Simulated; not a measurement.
Reactions of C$_{6}$H$_{7}$N, SMILES `Cc1ccccn1`.

Isolated molecules relaxed with PBE0-D4/def2-TZVP; ΔE leaves out vibrations. CBS: MP2 limit from def2 TZ/QZ plus the TZ coupled-cluster correction, frozen cores. This one scheme is used for every species, atoms too. No spin–orbit coupling; open shells (•) take unrestricted orbitals. Spin–orbit coupling would lower the free atoms: a little for C. Bonds to Ge are less sure, by a few kJ/mol each and by 10 to 20 or more in all where they break to atoms, as the def2 sets lack core-valence functions. Scalar relativity is left out up to krypton. One conformer a species, not always the lowest.

(1) Order these by ΔE at CCSD(T)/CBS, lowest first. (Estimate.)
A. `Cc1ccccn1` → `[CH2]` (triplet) + `c1ccncc1`
B. `Cc1ccccn1` + H₂ → `c1ccncc1` + CH₄
C. `Cc1ccccn1` + `O[SiH2][GeH3]` → `CO[SiH2][GeH3]` + `c1ccncc1`
D. `Cc1ccccn1` + H₂O → `Oc1ccccn1` + CH₄
E. `Cc1ccccn1` → `N#CC1=CCCC1`
F. `Cc1ccccn1` + `[F][Ge][SH]` → `C[S][Ge][F]` + `c1ccncc1`
G. `Cc1ccccn1` → `Cc1cccnc1`
H. `Cc1ccccn1` → 6 C• + 7 H• + N•

Largest T1 diagnostic: 0.015, for `[F][Ge][SH]`.

Results:

(1) B (-50.0 kJ/mol), D (-3.1 kJ/mol), G (+7.6 kJ/mol), F (+29.0 kJ/mol), E (+62.4 kJ/mol), C (+72.2 kJ/mol), A (+453.1 kJ/mol), H (+6412.9 kJ/mol).

Wall times of runs on species here: PBE0-D4/def2-TZVP vibrational analysis (13 runs), 0.15 s to 4.4 min each. They ran on 2 to 4 threads of various AMD EPYC, Arm Neoverse and Intel Xeon processors (where recorded), plus one NVIDIA H100 GPU for 3 of the runs. Some shared hosts and GPUs; development build.
